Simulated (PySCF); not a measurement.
Structure revision by computed shifts

A compound C4H12OSi2 gives the data below (simulated from a calculation) and was assigned the structure `[SiH3]O[SiH2]C1CCC1`.

13C{1H} NMR (computed): δ 71.7 (CH), 63.9 (CH3), 17.5 (CH3), 7.3 (CH).

1H NMR (300 MHz, computed): δ 4.90 (m, 2H), 4.63 (m, 2H), 3.79 (m, 1H), 3.28 (s, 3H), 1.56 (m, 1H), 1.34 (d, 3H).

[PySCF 2.14: geometry from GFN2-xTB; GIAO PBE0/pcSseg-1 shieldings; isolated molecule; averaged over atoms made equivalent by symmetry, fast rotation or ring inversion; relativity neglected; single conformer]

Scale: 1H (31.72 ppm), 13C (186.93 ppm) against TMS (reference shieldings calculated alike).

Q: Compare with the shifts computed for the proposed structure, pairing carbons in order of shift.

A: Numbering as in the mapped SMILES `[SiH3:1][O:2][SiH2:3][CH:4]1[CH2:5][CH2:6][CH2:7]1`. Each H is labelled by its parent atom.

```tsv
atom	computed for proposal	given list	difference
C5	21.4	71.7	-50.3
C7	21.4	63.9	-42.5
C6	21.0	17.5	+3.5
C4	20.2	7.3	+12.9
```

The rms difference is 33.6 ppm and the largest -50.3 ppm at C5 (sp3 CH2 in a ring). The proposal also would give 3 carbon signals, not 4. The carbon types in order of shift don't match either: CH2, CH2, CH2, CH for the proposal against CH, CH3, CH3, CH in the data. The proposal doesn't fit.

Q: Which isomer fits?

A: SMILES CO[C@H]1[SiH2][C@H](C)[SiH2]1.

Carbon types of the structure: 2 × CH, 2 × CH3, leaving 4 H on heteroatoms. δC 71.7: sp3 CH bonded to O and 2 Si; deshielded by the electronegative neighbour. δC 63.9: methyl carbon bonded to O; pulled downfield by the heteroatom. δC 17.5: methyl carbon; aliphatic region, no heteroatom directly attached. δH 3.79: hydrogen on an sp3 CH bonded to O and 2 Si; its carbon carries O, an electronegative neighbour.

Other isomers checked: CC(=O)CC([SiH3])[SiH3] (rms 74.8 ppm).

The data come from this structure; uniqueness wasn't tested.

Shifts are as computed. Against solution values, carbons near 30 ppm lie about +3 ppm off and those near 130 ppm about +5 ppm. Of 1211 compounds with measured shifts, 218 miss one by over three times the rms of a fit or turn the order of signals round; such compounds aren't used in these exercises. Multiplicities follow the n + 1 count of equivalent neighbours, as no J values were calculated; m marks all less simple cases, F and P coupling included.

Time and hardware: 3 timed runs behind this (PBE0/pcSseg-1 NMR shielding; inputs of 19 atoms) took 37 s to 2 min of wall time each, on one thread of Arm Neoverse V1 or Intel Xeon at 2.7 GHz (where recorded). Some hosts were shared, so the times are rough.
